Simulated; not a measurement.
Results at the PBE0-D4/def2-TZVP geometry: size of the dipole moment (ωB97M-V/def2-TZVPP) 0.81 D; HOMO–LUMO gap (PBE0/def2-TZVPP) 7.56 eV; HOMO energy (PBE0/def2-TZVPP) -6.70 eV.

Each molecule was computed in one conformer, which needn't be the lowest.

Task: Which molecule gave them?
A. `C[Si](C)(Cl)Cl`
B. `C[Si](N)(N)N`
C. `CO[Si](Cl)(Cl)N(C)C`
D. `NC[SiH](N)N`

Result: B. The others give `NC[SiH](N)N`: 1.65, 6.82, -6.15; `CO[Si](Cl)(Cl)N(C)C`: 2.92, 7.89, -6.98; `C[Si](C)(Cl)Cl`: 2.32, 9.57, -8.62.

Wall times of runs on species here: PBE0-D4/def2-TZVP vibrational analysis (3 runs), 2.9 to 3.5 min each. They ran on 4 threads of Arm Neoverse V1 or Intel Xeon at 2.8 GHz. Shared hosts; development build.
